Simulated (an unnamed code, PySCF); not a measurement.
Br (SMILES [Br+]), charge +1, triplet. Base run: CASSCF(4,6)/def2-SVP run with PySCF.

PySCF was given this input:
```python
from pyscf import gto, scf, mcscf
import numpy

mol = gto.Mole()
mol.atom = '''
    Br    0.00000000    0.00000000    0.00000000
'''
mol.basis = 'def2-svp'
mol.charge = 1
mol.spin = 2
mol.verbose = 3
mol.build()

mf = scf.ROHF(mol)
mf.kernel()
mc = mcscf.CASSCF(mf, 6, 4)
mc.fix_spin_(ss=2.0)
mc.kernel()
occ = numpy.linalg.eigvalsh(mc.fcisolver.make_rdm1(mc.ci, mc.ncas, mc.nelecas))[::-1]
ss = mc.fcisolver.spin_square(mc.ci, mc.ncas, mc.nelecas)[0]
print('natural occupations', occ.round(4), ' <S^2>', round(ss, 4))
```

Programs used: unnamed code, PySCF; a row that names a program was run with it.

Each row names what was changed in the base input (with any setting that the change needs).

```
change                                                ΔE vs base (mEh)                           natural occupations  <S^2> of the state
----------------------------------------------------  ----------------  --------------------------------------------  ------------------
base                                                             0.000                 1.98 1.00 1.00 0.01 0.01 0.00                2.00
orbitals = fixed (CASCI); correction = SC-NEVPT2                   ___                 2.00 1.00 1.00 0.00 0.00 0.00                2.00
active space = 6 electrons, 6 orbitals                             ___                                           ___                2.00
code = unnamed; correction = SC-NEVPT2, all electrons            -201.6                                             -                   -
fix_spin_ = off                                                  0.000                 1.98 1.00 1.00 0.01 0.01 0.00                2.00
active space = 6 electrons, 7 orbitals                          -6.362            1.99 1.98 1.00 1.00 0.01 0.01 0.01                2.00
orbitals = fixed (CASCI)                                        26.412                 2.00 1.00 1.00 0.00 0.00 0.00                2.00
active space = 8 electrons, 9 orbitals                         -26.063  2.00 1.98 1.98 1.00 1.00 0.01 0.01 0.01 0.01                2.00
state_average = 2 states                                           ___                                             -                   -
code = unnamed                                                    0.000                                             -                   -
correction = SC-NEVPT2                                          -201.6                 1.98 1.00 1.00 0.01 0.01 0.00                2.00
```

What belongs in the gaps?


- orbitals = fixed (CASCI); correction = SC-NEVPT2, ΔE vs base (mEh): -193.1
- active space = 6 electrons, 6 orbitals, ΔE vs base (mEh): 6.907
- active space = 6 electrons, 6 orbitals, natural occupations: 1.99 1.99 1.00 1.00 0.01 0.01
- state_average = 2 states, ΔE vs base (mEh): 13.762

Active orbitals are taken around the Fermi level unless the row says otherwise; CASSCF can end in different local minima, and two programs can end on different orbitals. State-averaged rows give the lowest state.

Open shells are given as the SCF converged; they aren't shown to be the lowest states, and a large step between rows can be another state.
